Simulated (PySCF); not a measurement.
Isomers of C2H7NOSi.

All values: CAM-B3LYP/def2-SVPD (PySCF) at GFN2-xTB geometries, gas phase, one conformer each. Core orbitals are frozen in the response; Δα² is half the sum of the squared differences of the principal polarisabilities.

Question: Rank by polarisability anisotropy Δα, lowest first.
A. `[CH3:1][O:2]/[CH:3]=[N:4]\[SiH3:5]` with C1–O2–C3–N4 0°
B. `[CH2:1]=[CH:2][O:3][SiH2:4][NH2:5]` with C1–C2–O3–Si4 2°, C2–O3–Si4–N5 -58°, O3–Si4–N5–H -178° and -40°
C. `[CH2:1]=[N:2][SiH2:3][O:4][CH3:5]` with C1–N2–Si3–O4 125°, N2–Si3–O4–C5 55°
D. `[CH3:1]/[CH:2]=[N:3]/[SiH2:4][OH:5]` with C2–N3–Si4–O5 134°, N3–Si4–O5–H 36°
E. `[CH3:1]/[CH:2]=[N:3]\[SiH2:4][OH:5]` with C2–N3–Si4–O5 -137°, N3–Si4–O5–H -37°

Answer: B (2.46 Å³), C (3.31 Å³), A (3.53 Å³), E (3.91 Å³), D (4.25 Å³).

Question: Rank by dipole moment, lowest first.
A. `[CH3:1][O:2]/[CH:3]=[N:4]/[SiH3:5]` with C1–O2–C3–N4 0°
B. `[CH3:1]/[CH:2]=[N:3]/[SiH2:4][OH:5]` with C2–N3–Si4–O5 134°, N3–Si4–O5–H 36°
C. `[CH2:1]=[CH:2][O:3][SiH2:4][NH2:5]` with C1–C2–O3–Si4 2°, C2–O3–Si4–N5 -58°, O3–Si4–N5–H -178° and -40°
D. `[CH3:1][O:2]/[CH:3]=[N:4]\[SiH3:5]` with C1–O2–C3–N4 0°
E. `[H]/[N:1]=[CH:2]/[CH2:3][O:4][SiH3:5]` with N1–C2–C3–O4 161°, C2–C3–O4–Si5 -171°
F. `[CH2:1]=[N:2][SiH2:3][O:4][CH3:5]` with C1–N2–Si3–O4 125°, N2–Si3–O4–C5 55°

Answer: A (0.64 D), E (0.98 D), F (1.25 D), C (1.40 D), D (1.82 D), B (2.45 D).

All values together:

| SMILES | μ (D) | HOMO (eV) | LUMO (eV) | α (Å³) | Δα (Å³) |
| --- | --- | --- | --- | --- | --- |
| C=N[SiH2]OC | 1.25 | -8.45 | 0.21 | 9.19 | 3.31 |
| C=CO[SiH2]N | 1.40 | -8.28 | 1.07 | 9.05 | 2.46 |
| CO/C=N/[SiH3] | 0.64 | -8.86 | 1.17 | 9.60 | 4.19 |
| C/C=N\[SiH2]O | 2.51 | -8.39 | 0.51 | 9.25 | 3.91 |
| C/C=N/[SiH2]O | 2.45 | -8.45 | 0.51 | 9.42 | 4.25 |
| [H]/N=C/CO[SiH3] | 0.98 | -9.09 | 0.75 | 9.24 | 3.56 |
| CO/C=N\[SiH3] | 1.82 | -8.69 | 1.06 | 9.47 | 3.53 |

Conformers: `[CH2:1]=[N:2][SiH2:3][O:4][CH3:5]` with C1–N2–Si3–O4 125°, N2–Si3–O4–C5 55°; `[CH2:1]=[CH:2][O:3][SiH2:4][NH2:5]` with C1–C2–O3–Si4 2°, C2–O3–Si4–N5 -58°, O3–Si4–N5–H -178° and -40°; `[CH3:1][O:2]/[CH:3]=[N:4]/[SiH3:5]` with C1–O2–C3–N4 0°; `[CH3:1]/[CH:2]=[N:3]\[SiH2:4][OH:5]` with C2–N3–Si4–O5 -137°, N3–Si4–O5–H -37°; `[CH3:1]/[CH:2]=[N:3]/[SiH2:4][OH:5]` with C2–N3–Si4–O5 134°, N3–Si4–O5–H 36°; `[H]/[N:1]=[CH:2]/[CH2:3][O:4][SiH3:5]` with N1–C2–C3–O4 161°, C2–C3–O4–Si5 -171°; `[CH3:1][O:2]/[CH:3]=[N:4]\[SiH3:5]` with C1–O2–C3–N4 0°.

Timing: 7 timed runs behind this (TDDFT CAM-B3LYP/def2-SVPD; inputs of 12 atoms) took 15 to 35 s of wall time each (median 33 s), on one thread of AMD EPYC 7B13 or Arm Neoverse N1 (where recorded). Some hosts were shared, so the times are rough.
